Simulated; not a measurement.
Reactions of C₃H₇AlClFO (`CC(C)[O][Al]([F])[Cl]`).

Gas-phase electronic energies from the program, PBE0-D4/def2-TZVP geometries. CCSD(T)/CBS adds triple-zeta CCSD(T) − MP2 to the extrapolated MP2 energy (def2 sets, frozen cores). This one scheme is used for every species, atoms too. DFT in def2-TZVPP. Open shells (•) are unrestricted, without spin–orbit coupling. Spin–orbit coupling would lower the free atoms: a little for Al, C, Cl, F, O. def2 core potentials past Kr. For Ge, In outer-core shells are correlated without core-valence functions, so the limit isn't a true one: a few kJ/mol of doubt a bond, and 10 to 20 or more in all where bonds break to atoms. Scalar relativity is left out up to krypton. One conformer a species, not always the lowest.

```
                                                                                   reaction  B2PLYP (eV)  r2SCAN-D4 (eV)  PBE0-D4 (eV)  CCSD(T)/CBS(def2) (eV)
                                   `CC(C)[O][Al]([F])[Cl]` + H₂ → `CC(C)[O][AlH][Cl]` + H–F         1.61            1.68          1.51                    1.59
                       `CC(C)[O][Al]([F])[Cl]` + `CCC` → `CC(C)[O][Al]([Cl])[CH](C)C` + H–F         2.16            2.10          1.95                    2.02
                                `CC(C)[O][Al]([F])[Cl]` → Al• + 3 C• + Cl• + F• + 7 H• + O•        57.65           58.53         58.25                   58.42
                                    `CC(C)[O][Al]([F])[Cl]` + H₂ → `CC(C)[O][AlH][F]` + HCl         1.36            1.47          1.37                    1.41
`CC(C)[O][Al]([F])[Cl]` + `CC(C)[O][Ge][OH]` → `CC(C)[O][Ge][O]C(C)C` + `[OH][Al]([F])[Cl]`        -0.10           -0.08         -0.08                   -0.12
                                     `CC(C)[O][Al]([F])[Cl]` → `[OH][Al]([F])[Cl]` + `C=CC`         0.58            0.78          0.84                    0.67
            `CC(C)[O][Al]([F])[Cl]` + `[OH][InH2]` → `CC(C)[O][InH2]` + `[OH][Al]([F])[Cl]`         0.00            0.01          0.02                   -0.03
                                  `CC(C)[O][Al]([F])[Cl]` → `C[CH]C`• + `[O][Al]([F])[Cl]`•         4.36            4.23          4.39                    4.63
                             `CC(C)[O][Al]([F])[Cl]` + CH₄ → `CC(C)[O][Al]([CH3])[F]` + HCl         1.62            1.65          1.58                    1.62
```

Largest T1 diagnostic: 0.018, for Al•.

Wall times of runs on species here (2 to 23 atoms): PBE0-D4/def2-TZVPP single point (18 runs), 0.05 to 31 s each on 2 to 6 threads, plus one NVIDIA H100 GPU for 7 of the runs; r2SCAN-D4/def2-TZVPP single point (18 runs), 0.2 to 19 s each on 2 to 6 threads, plus one NVIDIA H100 GPU for 7 of the runs; PBE0-D4/def2-TZVP relaxation (18 runs), 0.15 s to 2.1 min each on 2 to 6 threads, plus one NVIDIA H100 GPU for 8 of the runs; PBE0-D4/def2-TZVP vibrational analysis (13 runs), 0.15 s to 2.2 min each on 2 threads, plus one NVIDIA H100 GPU for 3 of the runs. The processor was AMD EPYC 7R13 (where recorded). Some hosts and some GPUs were shared, and the program was a development build.
